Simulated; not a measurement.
**Abstraction of Cl: C2H5ClSi2 + SnCl3 → C2H5Si2 + SnCl4**

Gas-phase species: C2H5ClSi2 `[SiH3]C#C[SiH2]Cl`, singlet; SnCl3 `[Cl][Sn]([Cl])[Cl]`, doublet; C2H5Si2 `[SiH2]C#C[SiH3]`, doublet; SnCl4 `[Cl][Sn]([Cl])([Cl])[Cl]`, singlet. A radical takes Cl: the energy is the difference in strength between the Si–Cl bond broken and the Sn–Cl bond made.

Shapes, held fixed at every level: PBE0-D4/def2-TZVP. Programs: an electronic-structure code. Electronic energies: no zero-point or thermal term.

```json
{"level": "HF/def2-SVP", "kind": "Hartree–Fock", "ΔE (kJ/mol)": "+91.4", "core time (sum over the molecules)": "–"}
{"level": "HF/def2-TZVPP", "kind": "Hartree–Fock", "ΔE (kJ/mol)": "+94.4", "core time (sum over the molecules)": "–"}
{"level": "SPW92/def2-TZVPP", "kind": "LDA", "ΔE (kJ/mol)": "+115.0", "core time (sum over the molecules)": "25 s"}
{"level": "r2SCAN-D4/def2-TZVPP", "kind": "meta-GGA", "ΔE (kJ/mol)": "+105.5", "core time (sum over the molecules)": "76 s"}
{"level": "B3LYP-D4/def2-TZVPP", "kind": "global hybrid", "ΔE (kJ/mol)": "+115.7", "core time (sum over the molecules)": "76 s"}
{"level": "BHLYP-D4/def2-TZVPP", "kind": "global hybrid", "ΔE (kJ/mol)": "+109.0", "core time (sum over the molecules)": "73 s"}
{"level": "B2PLYP/def2-TZVPP", "kind": "double hybrid", "ΔE (kJ/mol)": "+114.7", "core time (sum over the molecules)": "94 s"}
```

B2PLYP/def2-TZVPP gives ΔE = +114.7 kJ/mol; the levels span +91.4 to +115.7. The median of the levels is +109.0. No measured value is set beside it here. Spin contamination: C2H5Si2 (⟨S²⟩ up to 0.88). Open shells run unrestricted. For atoms past krypton def2 sets carry core potentials with scalar relativity. Outer-core shells of Sn are correlated, in sets that cover them unevenly. Core time is wall time times threads, on shared x86 and Arm servers, and rough.

Cost: 29 timed runs behind this (inputs of 4 to 10 atoms) took 0.9 s to 2.7 min of wall time each (median 6 s), on 2 to 4 threads of Arm Neoverse V1 or Arm Neoverse V2 (where recorded), plus one NVIDIA H100 GPU for one of the runs. Among them: B3LYP-D4/def2-TZVPP single point (4 runs, 4 to 10 atoms), 4.2 to 10 s each on 2 to 4 threads; PBE0-D4/def2-TZVP vibrational analysis (4 atoms), 42 s on 4 threads. Each time covers all that its run computed. Some hosts and some GPUs were shared with other jobs. The program was a development build.
